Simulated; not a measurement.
All-electron atom: Be IV in 1s1. All-electron calculation, Dirac Kohn-Sham, exchange-only B88, spin-unpolarised, spherical densities, point nucleus. Program: a radial shooting solver on a logarithmic mesh with Libxc functionals.

Normalised radial functions P(r) = r R(r) (large component), r in bohr:

```
   r/bohr * 1s1/2 (the largest magnitude, 1.45, reaches the edge; | marks zero)
  0.02134 |           *
  0.02312 |            *
  0.02484 |             *
  0.02691 |              *
  0.02892 |              *
  0.03133 |                *
  0.03367 |                 *
  0.03648 |                  *
   0.0392 |                   *
  0.04246 |                     *
  0.04563 |                      *
  0.04943 |                       *
  0.05312 |                         *
  0.05755 |                          *
  0.06185 |                            *
    0.067 |                              *
    0.072 |                               *
  0.07799 |                                 *
  0.08382 |                                   *
   0.0908 |                                     *
  0.09758 |                                       *
   0.1057 |                                        *
   0.1136 |                                          *
   0.1231 |                                            *
   0.1322 |                                              *
   0.1433 |                                               *
    0.154 |                                                 *
   0.1668 |                                                  *
   0.1792 |                                                   *
   0.1942 |                                                    *
   0.2086 |                                                     *
    0.226 |                                                      *
   0.2429 |                                                      *
   0.2631 |                                                      *
   0.2828 |                                                      *
   0.3063 |                                                     *
   0.3292 |                                                    *
   0.3566 |                                                  *
   0.3832 |                                                 *
   0.4151 |                                               *
   0.4461 |                                            *
   0.4833 |                                         *
   0.5194 |                                       *
   0.5626 |                                   *
   0.6046 |                                *
    0.655 |                            *
   0.7039 |                         *
   0.7625 |                      *
   0.8195 |                   *
   0.8877 |               *
    0.954 |             *
    1.033 |          *
    1.111 |        *
    1.203 |      *
    1.293 |    *
    1.401 |   *
    1.505 |  *
```

1s1/2: eigenvalue -185.50 eV, 0 radial nodes, <r> = 0.383 bohr, 90 % of the charge inside 0.683 bohr.

The run behind this took 0.03 s of wall time on one thread (processor not recorded).
